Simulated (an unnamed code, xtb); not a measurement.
## Relative energy of two structures of C5H10AlB

We compare I, `CB(C)CC#[C][AlH2]`, a singlet, with II, a singlet given by its coordinates. Both are isolated molecules in the gas phase, relaxed with r2SCAN-D4/def2-SVP; the shapes shown needn't be the lowest conformers.

I (Å):

```yaml
atoms:
  - { symbol: C, position_ang: [0.5878, 0.7929, -0.1947] }
  - { symbol: C, position_ang: [1.5016, -0.9049, -2.1427] }
  - { symbol: C, position_ang: [-0.0310, -1.8734, -0.1236] }
  - { symbol: C, position_ang: [-0.7219, -1.6320, 1.1260] }
  - { symbol: C, position_ang: [-1.2951, -1.3776, 2.1864] }
  - { symbol: Al, position_ang: [-2.1783, -1.0000, 3.8234] }
  - { symbol: B, position_ang: [0.6924, -0.6339, -0.8250] }
  - { symbol: H, position_ang: [0.8992, 0.7643, 0.8655] }
  - { symbol: H, position_ang: [-0.4797, 1.0810, -0.1444] }
  - { symbol: H, position_ang: [1.1428, 1.5855, -0.7180] }
  - { symbol: H, position_ang: [1.4193, -1.9205, -2.5596] }
  - { symbol: H, position_ang: [1.2412, -0.1716, -2.9259] }
  - { symbol: H, position_ang: [2.5705, -0.7131, -1.9271] }
  - { symbol: H, position_ang: [-0.7315, -2.2963, -0.8735] }
  - { symbol: H, position_ang: [0.7229, -2.6775, 0.0001] }
  - { symbol: H, position_ang: [-2.9529, -2.1540, 4.5892] }
  - { symbol: H, position_ang: [-2.1342, 0.4718, 4.4165] }
```

II (Å):

```yaml
atoms:
  - { symbol: C, position_ang: [0.0963, 0.0184, 2.2462] }
  - { symbol: C, position_ang: [1.5789, 0.3496, 2.3548] }
  - { symbol: C, position_ang: [2.3463, -0.3605, 3.4417] }
  - { symbol: C, position_ang: [1.8233, -1.3173, 4.2418] }
  - { symbol: C, position_ang: [-0.2035, -1.5006, 1.8544] }
  - { symbol: Al, position_ang: [-0.0019, -1.7795, 3.7836] }
  - { symbol: B, position_ang: [-0.6951, 0.1431, 0.9290] }
  - { symbol: H, position_ang: [-1.8930, 0.3000, 0.9526] }
  - { symbol: H, position_ang: [-0.0835, 0.1838, -0.1129] }
  - { symbol: H, position_ang: [-0.4684, 0.3384, 3.1568] }
  - { symbol: H, position_ang: [1.6839, 1.4409, 2.4999] }
  - { symbol: H, position_ang: [2.0586, 0.1551, 1.3757] }
  - { symbol: H, position_ang: [3.3923, -0.0308, 3.5556] }
  - { symbol: H, position_ang: [2.4793, -1.7309, 5.0182] }
  - { symbol: H, position_ang: [-1.2411, -2.1345, 4.7051] }
  - { symbol: H, position_ang: [-1.2286, -1.7136, 1.5016] }
  - { symbol: H, position_ang: [0.5677, -1.9171, 1.1957] }
```

Close contacts (Å): C1–C2 1.52, C1–C5 1.60, C1–B7 1.54, C2–C3 1.51, C3–C4 1.35, C4–Al6 1.94, C5–Al6 1.96, C5–B7 1.95, C1–H10 1.12, C2–H11 1.11, C2–H12 1.11, C3–H13 1.10, C4–H14 1.10, C5–H16 1.10, C5–H17 1.10, Al6–H15 1.58, B7–H8 1.21, B7–H9 1.21.

Question: Estimate which is lower in electronic energy at CCSD(T)/def2-SVP + ΔMP2/def2-TZVPP, and by roughly how much.

Answer: The CCSD(T)/def2-SVP + ΔMP2/def2-TZVPP calculation puts structure I lower, by 0.045 eV.

How the difference moves with the method:

```csv
level,geometry,E(II) − E(I) (eV),departure from the last row (eV),"job, with rough time for the two"
r2SCAN-D4/def2-SVP,r2SCAN-D4/def2-SVP,−0.090,−0.135,"optimisation, 2.2 min"
HF/def2-SVP,r2SCAN-D4/def2-SVP,+0.730,+0.685,part of the CCSD(T) run
MP2/def2-SVP,r2SCAN-D4/def2-SVP,+0.097,+0.052,part of the CCSD(T) run
CCSD(T)/def2-SVP,r2SCAN-D4/def2-SVP,+0.095,+0.050,single point
CCSD(T)/def2-SVP + ΔMP2/def2-TZVPP,r2SCAN-D4/def2-SVP,+0.045,,"single point, 1.7 min"
```

r2SCAN-D4/def2-SVP puts the two in the other order. The largest departure from CCSD(T)/def2-SVP + ΔMP2/def2-TZVPP is that of HF/def2-SVP, 0.685 eV. Levels run at GFN2-xTB geometries aren't shown. The last row adds to CCSD(T) the change of the MP2 difference between the two basis sets, here −0.050 eV.

With thermal terms from frequencies at re-optimised GFN2-xTB minima (ideal gas, soft modes damped towards free rotors, one conformer each, 298.15 K, 1 atm): on the last row, ΔE + ΔZPE = +0.144, ΔH = +0.061, ΔG = +0.290 eV.

The correlated steps freeze 11 core orbitals. Programs: unnamed code, xtb 6.7.1; the last row on 4 threads of Arm Neoverse V1 on a shared host.
